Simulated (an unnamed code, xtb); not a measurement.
One start relaxed at several levels (xtb for GFN2-xTB, else the unnamed code in def2-TZVP with def2 ECPs; the unnamed code runs unrestricted): InCl2 (intended: SMILES [Cl][In][Cl]), all coordinates scaled by 1.25.

```xyz
3

In     0.2552     1.0195     0.0845
Cl    -1.1478    -0.0755    -2.3473
Cl     0.8926    -0.9440     2.2627
```
Charge 0, spin multiplicity 2.

Bonds are judged by distance (1.2 times the sum of covalent radii, 1.32 for bridging hydrogen, 1.5 where pieces are held stiffly; atoms across a flat four-ring of two O, N, S or halogen bridges, and doubly bridged s-block atoms, are not joined).

The multiplicity alone is fixed; the levels may sit in different spatial states.

```json
[
 {"level": "GFN2-xTB", "first stationary point": "minimum", "lowering from it (kcal/mol)": "0.0", "final structure": "same bonds", "point group": "C2v", "Cl–In bonds (Å)": "2.406", "lowest mode (cm⁻¹)": "64", "rough cost (core-s, shared machine)": "-"},
 {"level": "PBE", "first stationary point": "minimum", "lowering from it (kcal/mol)": "0.0", "final structure": "same bonds", "point group": "C2v", "Cl–In bonds (Å)": "2.387", "lowest mode (cm⁻¹)": "74", "rough cost (core-s, shared machine)": "100"},
 {"level": "CAM-B3LYP", "first stationary point": "minimum", "lowering from it (kcal/mol)": "0.0", "final structure": "same bonds", "point group": "C2v", "Cl–In bonds (Å)": "2.354", "lowest mode (cm⁻¹)": "84", "rough cost (core-s, shared machine)": "100"}
]
```

Spin–orbit coupling is left out, which matters for heavy atoms.
GFN2-xTB: This xTB method has no spin polarisation; the multiplicity only sets the occupations.
PBE: At the end point <S²> = 0.75.
CAM-B3LYP: At the end point <S²> = 0.76.
